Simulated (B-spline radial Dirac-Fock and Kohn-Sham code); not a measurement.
## Atomic SCF run for Fr²⁺

ΔSCF core binding energies without Breit or QED terms, calculated with a radial atomic solver. Keys: rel is the Hamiltonian (dirac, or spin-free x2c and nr, where L3 and M5 stand for the whole 2p and 3d shells), method is hf or an exchange,correlation pair (spin-unpolarised, also for the hole states), nuc the nuclear model, radius_factor scales its radius, rmax is the box in bohr, h the logarithmic mesh step, order the B-spline order, points the quadrature points per cell, c_factor scales the speed of light, and damp, ndamp, maxit and tol steer the iteration. The run stops when the commutator error falls below 10·tol·max(1, Z/10), or the numerical noise floor, and the energy has settled to about 1e-8 Ha; the virial ratio is −V/T.

Input (task.json):

```json
{"items": [{"Z": 87, "q": 2, "cfg": [[1, 0, 2], [2, 0, 2], [2, 1, 6], [3, 0, 2], [3, 1, 6], [3, 2, 10], [4, 0, 2], [4, 1, 6], [4, 2, 10], [4, 3, 14], [5, 0, 2], [5, 1, 6], [5, 2, 10], [6, 0, 2], [6, 1, 5]], "A": 223, "rrms": 5.6951, "do": "settings", "holes": ["K", "L3", "M5"],
  "settings": [{"rel": "dirac", "method": "hf", "nuc": "fermi", "radius_factor": 1.0, "rmax": 25.0, "h": 0.3, "order": 8, "points": 10, "c_factor": 1.0, "maxit": 60, "damp": 0.5, "ndamp": 3, "tol": 1e-08}]}]}
```

Command: `python xray2_run.py task.json out`

Ground-state iterations:

```
iter   energy (Ha)        error
   1   -24305.01042200  2.76e+00
   2   -24306.92681729  1.27e-01
   3   -24307.01613015  4.66e-02
   4   -24307.02441233  2.05e-02
   5   -24307.02579794  3.62e-03
   6   -24307.02588739  7.03e-04
   7   -24307.02588997  1.20e-04
   8   -24307.02589020  2.60e-05
   9   -24307.02589022  1.37e-06
  10   -24307.02589022  1.83e-07
```

The ground state converged in 10 iterations, with total energy -24307.02589 Ha, virial ratio 1.84039 and highest orbital energy -29.88 eV. ΔSCF binding energies: K (1s) 101753.8 eV, L3 (2p3/2) 15097.1 eV, M5 (3d5/2) 3024.8 eV.
